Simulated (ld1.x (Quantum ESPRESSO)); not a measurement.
**Building the PAW potential for zinc (LDA (PZ), scalar-relativistic).**

ld1.x (Quantum ESPRESSO) 7.5 input, shortened:

```
&input
   title='Zn', zed=30., rel=1, dft='PZ', iswitch=3,
   config='[Ar] 3d10 4s0.5 4p0'
 /
 &inputp
   pseudotype=3, lpaw=.true., tm=.true., lloc=-1, rcloc=1.15,
   nlcc=.true., new_core_ps=.true.,
   which_augfun='GAUSS', rmatch_augfun=0.85
 /
6
4S  1  0   0.50   0.00  1.15  1.55  0.0
4S  1  0   0.00   0.75  1.15  1.55  0.0
4P  2  1   0.00   0.00  1.45  1.85  0.0
4P  2  1   0.00   0.65  1.45  1.85  0.0
3D  3  2  10.00   0.00  0.95  1.10  0.0
3D  3  2   0.00  -0.75  0.95  1.10  0.0
 &test
   configts(1)='3d10 4s0.5 4p0'
 /
```

All-electron outer shells of the reference configuration (LDA (PZ), scalar-relativistic, ld1.x):

```csv
shell,level (eV),outermost node (bohr),outermost maximum (bohr)
3p,-98.49,0.25,0.59
3d,-25.52,–,0.56
4s,-18.76,0.84,1.94
4p,-11.82,0.91,2.37
```

**Question.** Does the generator finish with these settings?

**Answer.** No. ld1.x (Quantum ESPRESSO) 7.5 stopped with "run_pseudo: Errors in PS-KS equation": the pseudo-atom solver did not find the valence states with the expected number of nodes, which is the usual sign of a ghost state. Before that it printed "Warning: n=1, l=0 expected 0 nodes, found 1".

Run time: the calculation behind this lasted 0.51 s of wall time on one thread (processor not recorded).
